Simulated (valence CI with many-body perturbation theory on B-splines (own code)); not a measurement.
**Level structure of No XCVII**

Computed by valence CI with perturbative core correlation (CI+MBPT): four valence electrons over a frozen Dirac-Fock core [He], radial functions for each j: 11 s, 11 p, 9 d, 7 f, 5 g, 2 h, 1 i, with the one-electron correlation potential Σ1, the two-electron term Σ2, the three-electron term Σ3, Breit, model QED; selected CI, second order for the rest (own B-spline code, finite nucleus).

The last digits are not significant, and no measured levels were compared; by estimate large intervals hold to a few tenths of a per cent, small ones and those within an open d or f shell to about a per cent. Among the levels kept, up to 330 cm⁻¹ of a level comes from second order outside the variational space, and about a tenth of that is noise between levels of different J, which matters for small intervals.

Levels 1 to 45 of 78, with energies above the lowest level, (2s^2 2p1/2^2) J=0. "Leading %" is the weight of the configuration and term that name the level; weights of strongly mixed levels are sums over their largest components and can fall short. In the jj column 3d3/2^4 stands for four electrons in 3d with j = 3/2.

```tsv
No.	Configuration	Term	J	E (Ry)	Leading %	Leading jj	g
1	2s²2p²	³P	0	0.0	67	2s^2 2p1/2^2 (100 %)	
2	2s²2p²	³P	1	495.4	100	2s^2 2p1/2 2p3/2 (100 %)	1.439
3	2s²2p²	¹D	2	496.4	66	2s^2 2p1/2 2p3/2 (100 %)	1.088
4	2s2p³	³P°	2	533.8	50	2s 2p1/2^2 2p3/2 (100 %)	1.430
5	2s2p³	¹P°	1	544.2	32	2s 2p1/2^2 2p3/2 (100 %)	1.098
6	2s²2p²	³P	2	997.5	66	2s^2 2p3/2^2 (99 %)	1.260
7	2s²2p²	¹S	0	1005.1	67	2s^2 2p3/2^2 (99 %)	
8	2s2p³	⁵S°	2	1027.0	51	2s 2p1/2 2p3/2^2 (100 %)	1.515
9	2s2p³	³D°	3	1030.2	100	2s 2p1/2 2p3/2^2 (100 %)	1.250
10	2s2p³	³P°	0	1039.4	100	2s 2p1/2 2p3/2^2 (100 %)	
11	2s2p³	³S°	1	1041.9	54	2s 2p1/2 2p3/2^2 (100 %)	1.278
12	2s2p³	¹D°	2	1042.0	74	2s 2p1/2 2p3/2^2 (100 %)	1.004
13	2s2p³	³P°	1	1042.5	65	2s 2p1/2 2p3/2^2 (100 %)	1.229
14	2p⁴	³P	2	1082.7	67	2p1/2^2 2p3/2^2 (99 %)	1.265
15	2p⁴	¹S	0	1090.4	66	2p1/2^2 2p3/2^2 (99 %)	
16	2s2p³	³P°	2	1536.6	50	2s 2p3/2^3 (100 %)	1.412
17	2s2p³	¹P°	1	1546.9	34	2s 2p3/2^3 (100 %)	1.110
18	2p⁴	³P	1	1581.9	100	2p1/2 2p3/2^3 (100 %)	1.439
19	2p⁴	¹D	2	1582.9	67	2p1/2 2p3/2^3 (100 %)	1.084
20	2s²2p3s	³P°	0	1711.8	100	2s^2 2p1/2 3s (100 %)	
21	2s²2p3s	³P°	1	1712.0	67	2s^2 2p1/2 3s (100 %)	1.257
22	2s²2p3p	³D	1	1722.4	74	2s^2 2p1/2 3p1/2 (100 %)	0.589
23	2s²2p3p	³P	0	1729.3	66	2s^2 2p1/2 3p1/2 (99 %)	
24	2s2p²3s	⁵P	1	1748.1	38	2s 2p1/2^2 3s (100 %)	1.938
25	2s2p²3s	³P	0	1753.3	66	2s 2p1/2^2 3s (99 %)	
26	2s2p²3p	³P°	1	1759.9	33	2s 2p1/2^2 3p1/2 (100 %)	1.270
27	2s2p²3p	³P°	0	1760.3	54	2s 2p1/2^2 3p1/2 (100 %)	
28	2s²2p3p	³D	2	1871.7	51	2s^2 2p1/2 3p3/2 (100 %)	1.116
29	2s²2p3p	³P	1	1871.9	50	2s^2 2p1/2 3p3/2 (100 %)	1.489
30	2s²2p3d	³F°	2	1878.8	75	2s^2 2p1/2 3d3/2 (100 %)	0.715
31	2s²2p3d	³D°	1	1880.9	50	2s^2 2p1/2 3d3/2 (100 %)	0.821
32	2s2p²3p	³P°	2	1907.9	37	2s 2p1/2^2 3p3/2 (95 %)	1.447
33	2s2p²3p	³D°	1	1909.1	29	2s 2p1/2^2 3p3/2 (100 %)	1.148
34	2s²2p3d	³F°	3	1912.9	45	2s^2 2p1/2 3d5/2 (100 %)	1.069
35	2s²2p3d	³P°	2	1913.0	45	2s^2 2p1/2 3d5/2 (95 %)	1.284
36	2s2p²3d	³D	1	1915.4	49	2s 2p1/2^2 3d3/2 (100 %)	0.480
37	2s2p²3d	³D	2	1915.7	30	2s 2p1/2^2 3d3/2 (100 %)	1.060
38	2s2p²3d	³D	3	1948.5	40	2s 2p1/2^2 3d5/2 (100 %)	1.296
39	2s2p²3d	³D	2	1950.2	27	2s 2p1/2^2 3d5/2 (100 %)	1.043
40	2p⁴	³P	0	2089.1	66	2p3/2^4 (100 %)	
41	2s²2p3s	³P°	2	2216.4	99	2s^2 2p3/2 3s (99 %)	1.436
42	2s²2p3s	¹P°	1	2217.5	66	2s^2 2p3/2 3s (99 %)	1.087
43	2s²2p3p	³D	2	2229.7	48	2s^2 2p3/2 3p1/2 (98 %)	1.105
44	2s²2p3p	³P	1	2229.7	49	2s^2 2p3/2 3p1/2 (98 %)	1.419
45	2s2p²3s	⁵P	2	2242.0	83	2s 2p1/2 2p3/2 3s (99 %)	1.683
```

The ionisation energy to 2s²2p ²P°1/2 of the next ion comes out as 40497 eV (NIST: 40500 ± 400 eV (theoretical)). All 78 levels together are meant to be complete up to 2375.7 Ry.

Timing: the run behind this took 3 min of wall time on one thread of Arm Neoverse V1. The host was shared with other jobs.
